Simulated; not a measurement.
Results of a calculation; reference values are marked as such.
Species: the einsteinium ion Es58+. Configuration: [Kr] 4d5. Level of theory: non-relativistic Kohn-Sham, LB94 model potential, spin-polarised, spherical densities, point nucleus; open shells are filled with parallel spins first (spin-orbit coupling, left out, can overturn this in heavy ions); relativity is left out, which matters for an element this heavy (a radial shooting solver on a logarithmic mesh with Libxc functionals).

Normalised radial functions P(r) = r R(r), r in bohr:

```
   r/bohr * 4d up, o 4d down (the largest magnitude, 2.01, reaches the edge; | marks zero, & curves that meet)
 0.001487                             &
 0.002131                             &
 0.003055                             &
 0.004378                             &
 0.006225                             &
 0.008923                             &
  0.01279                             |&
  0.01833                             | &
  0.02607                             |   &
  0.03736                             |       &
  0.05355                             |             &
  0.07676                             |                  &
   0.1091                             |             *o
   0.1564                         &   |
   0.2242    &                        |
   0.3214  &                          |
    0.457                 &           |
    0.655                           & |
   0.9388                             &
```

4d up: eigenvalue -3707.3 eV, 1 radial node at r = 0.148 bohr, <r> = 0.284 bohr, 90 % of the charge inside 0.412 bohr. 4d down (empty): eigenvalue -3695.0 eV, 1 radial node at r = 0.148 bohr, <r> = 0.283 bohr, 90 % of the charge inside 0.411 bohr.

Cost: the calculation behind this needed 0.18 s (wall time) on one thread (processor not recorded).
